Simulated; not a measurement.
A set of 12 reactions (redistribution), with CCSD(T)/CBS values in kJ/mol:

```csv
reaction,ΔE
`[CH3][In]([NH2])[O][SiH3]` + `C[N](C)[Mg][OH]` → `C[N](C)[In]([CH3])[O][SiH3]` + `[NH2][Mg][OH]`,-11.4
`[CH3][In]([NH2])[O][SiH3]` + `C[Se][AlH2]` → `[AlH2][Se][SiH3]` + `C[O][In]([CH3])[NH2]`,97.0
`[OH][Au]` + `N[SiH](F)F` → `[AuH]` + `N[Si](O)(F)F`,-244.4
`C[S][Ge][Cl]` + `[Cl][Cd][Cl]` → `[Cl][Ge][Cl]` + `C[S][Cd][Cl]`,19.9
`[BH2][GeH2][CH3]` + `BCB[SiH2]F` → `B[CH2][GeH2][CH3]` + `BB[SiH2]F`,-15.5
`[CH3][SnH2][SeH]` + `B[CH2][GeH2][Cl]` → `[Cl][SnH2][SeH]` + `B[CH2][GeH2][CH3]`,-21.2
`[F][Al]([Cl])[Cl]` + `O=C=[N][Al]([F])[Cl]` → `O=C=[N][Al]([Cl])[Cl]` + `[F][Al]([F])[Cl]`,0.0
`BNCS` + `F[SiH2]C[SiH3]` → `BC[SiH2]F` + `[SiH3]NCS`,94.9
`F[Si](F)(S)Cl` + `OBS[SiH3]` → `OB[Si](F)(F)Cl` + `[SiH3]SS`,189.3
`OC[SiH2][SiH3]` + `O=CN1CO[SiH2]1` → `O=C[SiH2][SiH3]` + `OCN1CO[SiH2]1`,80.7
`CC[Si](F)(F)Cl` + `[F][GeH]([Cl])[O][SiH3]` → `F[Si](F)(Cl)O[SiH3]` + `C[CH2][GeH]([F])[Cl]`,-67.8
`C[Si]N(C)C` + `CO[SiH](Cl)Cl` → `C[SiH]` + `CO[Si](Cl)(Cl)N(C)C`,61.3
```

Isolated molecules relaxed with PBE0-D4/def2-TZVP; ΔE leaves out vibrations. CCSD(T)/CBS adds triple-zeta CCSD(T) − MP2 to the extrapolated MP2 energy (def2 sets, frozen cores). This one scheme is used for every species. DFT in def2-TZVPP. B3LYP here is the variant with VWN-RPA as its local correlation; programs differ in this. Elements past krypton have def2 core potentials. For Au, Cd, Ge, In, Mg, Se, Sn outer-core shells are correlated without core-valence functions, which leaves a few kJ/mol of doubt a bond. Scalar relativity is left out up to krypton. Each species was taken in one conformer, which may not be the lowest.

Task: Give the mean, mean absolute and largest difference (level minus CCSD(T)/CBS, kJ/mol) for: PBE0-D4, B3LYP-D4, ωB97X-V, B2PLYP, PBE, r2SCAN, B3LYP, HF/def2-TZVPP, CCSD/def2-TZVPP, CCSD(T)/def2-TZVPP, MP2/def2-QZVPP, SCS-MP2/def2-QZVPP, MP2/CBS(def2), CCSD/CBS(def2). (An estimate is asked.)

Result: the program gave:
| level | mean | mean absolute | largest |
| --- | --- | --- | --- |
| PBE0-D4 | 0.3 | 4.4 | -12.1 |
| B3LYP-D4 | 0.1 | 3.8 | 10.6 |
| ωB97X-V | 1.3 | 4.3 | 17.2 |
| B2PLYP | 2.1 | 3.7 | 9.0 |
| PBE | 2.0 | 9.6 | 20.4 |
| r2SCAN | 1.8 | 5.3 | 12.4 |
| B3LYP | 1.5 | 5.6 | 13.8 |
| HF/def2-TZVPP | 1.0 | 5.8 | -11.2 |
| CCSD/def2-TZVPP | 0.1 | 2.1 | -5.4 |
| CCSD(T)/def2-TZVPP | 1.0 | 1.7 | 4.5 |
| MP2/def2-QZVPP | 1.1 | 3.9 | 11.8 |
| SCS-MP2/def2-QZVPP | 1.0 | 2.4 | 7.3 |
| MP2/CBS(def2) | 0.6 | 3.6 | 10.8 |
| CCSD/CBS(def2) | -0.9 | 1.8 | -4.0 |

The largest T1 diagnostic in the set is 0.030, for `[OH][Au]` (customary mark 0.02).

CCSD(T)/CBS is a level of theory with its own doubt, and the functionals carry their triple-zeta basis error, so these figures describe this set and don't rank the functionals.

Wall-clock times of runs on species here (2 to 19 atoms): PBE0-D4/def2-TZVPP single point (46 runs), 0.6 to 13 s each on 2 to 4 threads, plus one NVIDIA H100 GPU for 5 of the runs; wB97X-V/def2-TZVPP single point (46 runs), 1.4 to 32 s each on 2 to 4 threads, plus one NVIDIA H100 GPU for 5 of the runs; PBE0-D4/def2-TZVP relaxation (46 runs), 3.8 s to 2.5 min each on 2 to 4 threads, plus one NVIDIA H100 GPU for 6 of the runs; PBE0-D4/def2-TZVP vibrational analysis (37 runs), 6.5 s to 11 min each on 2 to 4 threads, plus one NVIDIA H100 GPU for 2 of the runs. They ran on various AMD EPYC, Arm Neoverse and Intel Xeon processors (where recorded). Some hosts and some GPUs were shared, so the times are rough. The program was a development build.
